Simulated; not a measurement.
All-electron atom: Mt4+ in [Rn] 5f14 6d5.

All-electron calculation, Dirac Kohn-Sham, PBE, spin-unpolarised, spherical densities, finite nucleus; open shells fill j = l - 1/2 first; Fermi nuclear charge, rms radius 6.02 fm (estimated from 0.836 A^(1/3) + 0.57 fm). Program: a radial shooting solver on a logarithmic mesh with Libxc functionals.

Energy parts (eV):
total: -1195853.39
kinetic: 1656879.16
electron-nucleus: -3260892.79
Hartree: 426219.01
exchange-correlation: -18058.77

Orbitals (lengths in bohr, moments of r in powers of bohr; r(90%) holds 90 % of the orbital's charge):
orbital  occ.  eigenvalue (eV)       <r^4>  r(90%)   <1/r>  small-component weight
1s1/2       2        -177825.2   7.436e-08  0.0196   173.6                1.92e-01
2s1/2       2        -35679.84   9.092e-06  0.0684   46.05                4.71e-02
2p1/2       2        -34726.11   4.808e-06  0.0579   46.52                4.76e-02
2p3/2       4        -25430.16  0.00001328  0.0751   27.83                3.67e-02
3s1/2       2        -9510.301   0.0003261   0.167   16.25                1.65e-02
3p1/2       2        -9045.782   0.0002646   0.159   16.27                1.66e-02
3p3/2       4        -6812.794   0.0005503   0.190   11.30                1.33e-02
3d3/2       4        -6082.048   0.0003331   0.168   11.20                1.32e-02
3d5/2       6        -5687.257   0.0004025   0.177   10.41                1.25e-02
4s1/2       2        -2698.322    0.006167   0.345   6.933                6.37e-03
4p1/2       2        -2472.915    0.005975   0.343   6.852                6.29e-03
4p3/2       4        -1844.023     0.01125   0.402   5.158                5.04e-03
4d3/2       4        -1491.726     0.01078   0.399   4.990                4.81e-03
4d5/2       6        -1387.183     0.01259   0.415   4.711                4.55e-03
4f5/2       6        -924.0165     0.01059   0.399   4.492                4.20e-03
4f7/2       8        -893.6262     0.01139   0.406   4.388                4.09e-03
5s1/2       2        -707.1641     0.09199   0.675   3.190                2.36e-03
5p1/2       2        -608.1527      0.1016   0.693   3.087                2.26e-03
5p3/2       4        -432.5370      0.1918   0.812   2.429                1.75e-03
5d3/2       4        -287.9931      0.2635   0.882   2.221                1.51e-03
5d5/2       6        -262.7401      0.3121   0.920   2.106                1.41e-03
6s1/2       2        -154.0257       1.752    1.41   1.389                6.62e-04
6p1/2       2        -120.0480       2.414    1.53   1.276                5.71e-04
5f5/2       6         -95.1084      0.8120    1.17   1.703                9.70e-04
5f7/2       8         -90.1808      0.9022    1.20   1.658                9.30e-04
6p3/2       4         -86.0462       5.245    1.86  0.9997                3.90e-04
6d3/2       4         -47.4067       15.06    2.44  0.7684                2.33e-04
6d5/2       1         -44.4942       18.41    2.56  0.7254                2.10e-04

The highest occupied level is 6d5/2 at -44.494 eV. For comparison, the ionisation energy in NIST's Atomic Spectra Database is 50 eV (theoretical). In exact Kohn-Sham theory the highest level is minus the ionisation energy, but local and semilocal functionals leave it too shallow, through self-interaction and a potential that decays too fast; potentials with the right tail come closer. The electron density at the nucleus is 2.674e+07 e/bohr^3. Summed over all electrons, <r^2> = 48.23 bohr^2, which gives a Langevin (diamagnetic) susceptibility term of -38.2 x 10^-6 cm^3/mol. The density falls to 0.001 e/bohr^3 at r = 3.39 bohr.

Beside tabulated values, note that spin-unpolarised runs miss the spin-polarisation part of the exchange energy of open shells.

The calculation behind this took 0.27 s of wall time on one thread (processor not recorded).
